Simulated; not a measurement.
Input:

Input:
```yaml
crystal:
  periodic: [false, false, false]
  atoms:
    - {symbol: B, position_ang: [0.75463725, 0.20854978, 0.04226581]}
    - {symbol: N, position_ang: [-0.50761348, -0.14028287, -0.02843047]}
    - {symbol: H, position_ang: [1.87925560, 0.51934666, 0.10525356]}
    - {symbol: H, position_ang: [-1.28046013, 0.52232676, 0.05508646]}
    - {symbol: H, position_ang: [-0.81868737, -1.10244223, -0.17265575]}
basis:
  gaussian:
    orbitals: def2-TZVP
hamiltonian:
  xc: {name: SVWN5}
total_charge: 1
relax: {f_tol: 0.003, max_steps: 100}
```

Task: Which total energy does the run end on?

Result: -80.37775 Eh (SVWN5/def2-TZVP). The basis has 80 functions.
